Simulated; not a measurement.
Consider the formal hydrolysis of the Al–C bond: `[OH][AlH][C]#CS` + H₂O → `[OH][AlH][OH]` + `C#CS`.

Isolated molecules relaxed with PBE0-D4/def2-TZVP; ΔE leaves out vibrations. CBS: MP2 limit from def2 TZ/QZ plus the TZ coupled-cluster correction, frozen cores. This one scheme is used for every species. One conformer a species, not always the lowest.

`[OH][AlH][C]#CS`:

```xyz
8

O    -1.203    1.359   -1.928
Al   -0.871    1.381   -0.270
C     0.126   -0.033    0.509
C     0.766   -0.939    1.016
S     1.629   -2.113    1.838
H    -0.912    0.660   -2.512
H    -1.413    2.594    0.567
H     1.877   -2.909    0.781
```

H₂O:

```xyz
3

O     0.026   -0.066   -0.383
H    -0.771    0.081    0.131
H     0.744   -0.015    0.252
```

`[OH][AlH][OH]`:

Z-matrix (Å, degrees):
```
Al
O 1 1.692
O 1 1.692 2 124.1
H 1 1.565 2 117.9 3 -180.0
H 2 0.954 1 126.5 3 0.0
H 3 0.954 1 126.6 2 0.0
```

`C#CS`:

```xyz
5

C     0.000   -0.837    0.929
C     0.201   -0.027    0.062
S     0.619    1.095   -1.116
H    -0.192   -1.553    1.692
H    -0.628    1.323   -1.567
```

```json
{"species": "`[OH][AlH][C]#CS`", "CCSD/CBS(def2) energy (Eh)": "-792.83940"}
{"species": "H₂O", "CCSD/CBS(def2) energy (Eh)": "-76.37179"}
{"species": "`[OH][AlH][OH]`", "CCSD/CBS(def2) energy (Eh)": "-394.26267"}
{"species": "`C#CS`", "CCSD/CBS(def2) energy (Eh)": "-474.97383"}
```

Task: Work out ΔE.

Result: ΔE = (-394.26267) + (-474.97383) − (-792.83940) − (-76.37179) = -0.02531 Eh = -66.5 kJ/mol. CCSD(T)/CBS gives -63.7 kJ/mol.

Largest T1 diagnostic among the species: 0.014.

Leaving LDA and LC-ωPBE aside and taking each functional with its dispersion term where it has one, the values, not all of them listed here, spread over 17.7 kJ/mol, from CAM-B3LYP-D4 to revPBE-D4. LDA lies −5.8 kJ/mol from PBE without D4. The D4 term adds +3.2 kJ/mol with B3LYP and +2.0 kJ/mol with PBE0; it sums over pairs of atoms, weighted by their polarisabilities, and B3LYP, whose exchange is more repulsive, gets the larger term. From BLYP to BHLYP (50 % exact exchange), in def2-TZVPP and without D4, ΔE moves by −3.0 kJ/mol.

B3LYP here is the variant with VWN-RPA as its local correlation; programs differ in this.

Wall-clock times of runs on species here (3 to 8 atoms): revPBE-D4/def2-TZVPP single point (4 runs), 0.2 to 2.7 s each; PBE0-D4/def2-TZVPP single point (4 runs), 0.2 to 3.9 s each; CAM-B3LYP-D4/def2-TZVPP single point (4 runs), 0.25 to 4.6 s each; LC-wPBE/def2-TZVPP single point (2 runs), 0.45 to 3.5 s each; CCSD(T)/def2-TZVPP single point (4 runs), 0.3 s to 1.8 min each; PBE0-D4/def2-TZVP vibrational analysis (4 runs), 0.8 s to 2.7 min each. They ran on 2 to 4 threads of Arm Neoverse V1 or Intel Xeon 6975P-C (where recorded). Some hosts were shared with other jobs. The program was a development build.
